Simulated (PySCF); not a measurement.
**phenylboronic acid, C$_{6}$H$_{7}$BO$_{2}$**

Geometry:
| atom | x (Å) | y (Å) | z (Å) |
| --- | --- | --- | --- |
| O1 | 2.478 | -1.210 | -0.798 |
| B2 | 1.919 | -0.040 | -0.388 |
| O3 | 2.747 | 1.020 | -0.155 |
| C4 | 0.360 | 0.016 | -0.204 |
| C5 | -0.402 | -1.153 | -0.358 |
| C6 | -1.785 | -1.137 | -0.197 |
| C7 | -2.438 | 0.054 | 0.119 |
| C8 | -1.702 | 1.228 | 0.274 |
| C9 | -0.318 | 1.202 | 0.113 |
| H10 | 3.436 | -1.135 | -0.868 |
| H11 | 2.287 | 1.804 | 0.158 |
| H12 | 0.111 | -2.085 | -0.608 |
| H13 | -2.360 | -2.058 | -0.320 |
| H14 | -3.523 | 0.069 | 0.245 |
| H15 | -2.208 | 2.165 | 0.518 |
| H16 | 0.235 | 2.141 | 0.234 |

Theory: PySCF 2.14.0, TDDFT CAM-B3LYP/aug-cc-pVDZ excited states, vertical, gas phase. Geometry: PBE0-D3(BJ)/def2-SVP.

Q: How strongly do the lowest singlets absorb one photon, and two photons of half the energy?

A: δ for parallel linear polarisation; σ at the peak of a Lorentzian of half width 0.1 eV, single beam; Ω is circular over linear.
```csv
state,E (eV),f,photon λ (nm),δ (au),σ (GM),Ω,main
S1,5.25,0.008,472,4.74,0.05,1.49,"HOMO→LUMO 0.32, HOMO−1→LUMO 0.26"
S2,5.83,0.100,426,19.9,0.25,1.09,"HOMO−1→LUMO 0.36, HOMO→LUMO 0.32"
S3,6.42,0.003,386,82.3,1.24,1.50,"HOMO→LUMO+1 0.40, HOMO−1→LUMO+1 0.33"
S4,6.44,0.001,385,39.7,0.60,1.49,"HOMO−1→LUMO+1 0.43, HOMO→LUMO+1 0.34"
S5,6.76,0.419,367,2.06,0.03,0.82,"HOMO→LUMO+4 0.32, HOMO−1→LUMO+4 0.28"
S6,6.80,0.712,365,8.07,0.14,1.21,"HOMO−1→LUMO+4 0.39, HOMO→LUMO+4 0.32"
```

Among these, the strongest one-photon state is S6, the strongest two-photon state S3, with a dipole change of 5.8 D (relaxed, norm of the difference vector).

Run time: the PySCF run behind this (16 atoms in its input) needed 1.8 min (wall time) on one thread of Arm Neoverse V2. The host was shared, so the time is rough.
